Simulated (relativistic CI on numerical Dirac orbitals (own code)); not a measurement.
# Slater and spin-orbit integrals, Ds105+

Computed by Dirac-Coulomb-Breit CI, orbitals from a KLI potential per configuration, a model potential for QED, unscaled Slater integrals (own radial code, finite nucleus).

Slater integrals F^k, G^k are unscaled and averaged over j, outside the closed core 1s2; ζ comes from projecting the Hamiltonian with its Breit term on Σ l·s of the shell.

- 2s2.2p: ζ(2p) = 5.5755e+07 cm⁻¹; <r>(2p) = 0.03953, <r^2>(2p) = 0.00197 (bohr units).
- 2s.2p2: F^2(2p,2p) = 2.2436e+06, G^1(2s,2p) = 2.5903e+06, ζ(2p) = 5.576e+07 cm⁻¹; <r>(2s) = 0.04054, <r^2>(2s) = 0.002019, <r>(2p) = 0.03954, <r^2>(2p) = 0.00197 (bohr units).
- 2p3: F^2(2p,2p) = 2.2423e+06, ζ(2p) = 5.5767e+07 cm⁻¹; <r>(2p) = 0.03956, <r^2>(2p) = 0.001972 (bohr units).

Averages of the first 10 configurations, taken without configuration mixing, which lowers the lowest level and can move excited configurations by several eV; other configurations of the list can lie among them:

```csv
Configuration,Parity,States,Average energy above the lowest level (eV)
2s2.2p,odd,6,6910.1
2s.2p2,even,30,14253.1
2p3,odd,20,21709.3
2s2.3s,even,2,29395.7
2s2.3p,odd,6,31590.7
2s2.3d,even,10,33076.4
2p2.3s,even,30,44122.9
2p2.3p,odd,90,46288.6
2s.2p.3s,odd,24,36702.5
2p2.3d,even,150,47778.8
```

Run time: the calculation behind this took 0.42 s on one thread (processor not recorded).
